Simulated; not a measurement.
Reactions of CH8AlNSi (`C[SiH](N)[AlH2]`).

Program: an electronic-structure code. Geometries: PBE0-D4/def2-TZVP. ΔE: electronic, gas phase. CCSD(T)/CBS is the MP2 limit (def2-TZVPP, def2-QZVPP) plus CCSD(T) − MP2 in def2-TZVPP, frozen cores. This one scheme is used for every species. Double bonds are as drawn, so ΔE can hold a change between cis and trans. Functionals use def2-TZVPP. B3LYP here is the variant with VWN-RPA as its local correlation; programs differ in this. Elements past krypton have def2 core potentials. For Br, I, Se outer-core shells are correlated without core-valence functions, which leaves a few kJ/mol of doubt a bond. Scalar relativity is left out up to krypton. One conformer a species, not always the lowest.

| reaction | PBE-D4 (kcal/mol) | B3LYP-D4 (kcal/mol) |
| --- | --- | --- |
| `C[SiH](N)[AlH2]` + `CC/C=C\Br` → `CC/C=[CH]/[AlH2]` + `C[SiH](N)Br` | -40.6 | -44.7 |
| `C[SiH](N)[AlH2]` + SiH₄ → `[AlH2][SiH3]` + `C[SiH2]N` | -3.0 | -2.9 |
| `C[SiH](N)[AlH2]` + `CO[Si](N)(O)[SiH3]` → `CO[SiH](C)N` + `N[Si](O)([AlH2])[SiH3]` | 0.5 | 0.8 |
| `C[SiH](N)[AlH2]` + H₂Se → `C[SiH](N)[SeH]` + `[AlH3]` | -16.9 | -19.5 |
| `C[SiH](N)[AlH2]` + `CCI` → `[AlH2][CH2]CI` + `C[SiH2]N` | 1.6 | -0.7 |
| `C[SiH](N)[AlH2]` + `CC(C)N` → `CC(C)[NH][AlH2]` + `C[SiH2]N` | -23.0 | -27.1 |
| `C[SiH](N)[AlH2]` + `CBOC` → `C[SiH2]N` + `CO[B](C)[AlH2]` | 8.6 | 8.3 |
| `C[SiH](N)[AlH2]` + `N[SiH](F)BCl` → `C[SiH](N)[AlH][Cl]` + `B[SiH](N)F` | -15.7 | -17.8 |
| `C[SiH](N)[AlH2]` + `N[SiH2]S` → `N[SiH2][S][AlH2]` + `C[SiH2]N` | -31.3 | -33.7 |
| `C[SiH](N)[AlH2]` + HCl → `C[SiH](N)Cl` + `[AlH3]` | -27.4 | -31.2 |

**Question.** Give the CCSD(T)/CBS values in the same order. (Estimate.)

**Answer.** Computed: -45.8, -3.4, 1.1, -20.3, -0.7, -26.7, 8.3, -18.4, -34.7, -31.1 kcal/mol.

Largest T1 diagnostic: 0.013, for `CO[B](C)[AlH2]`.

Wall times of runs on species here (2 to 15 atoms): PBE-D4/def2-TZVPP single point (26 runs), 0.25 to 7 s each on 2 to 4 threads, plus one NVIDIA H100 GPU for 2 of the runs; CCSD(T)/def2-TZVPP single point (26 runs), 0.25 s to 17 min each on 2 to 4 threads, plus one NVIDIA H100 GPU for 3 of the runs. They ran on various AMD EPYC, Arm Neoverse and Intel Xeon processors (where recorded). Some hosts and some GPUs were shared, and the program was a development build.
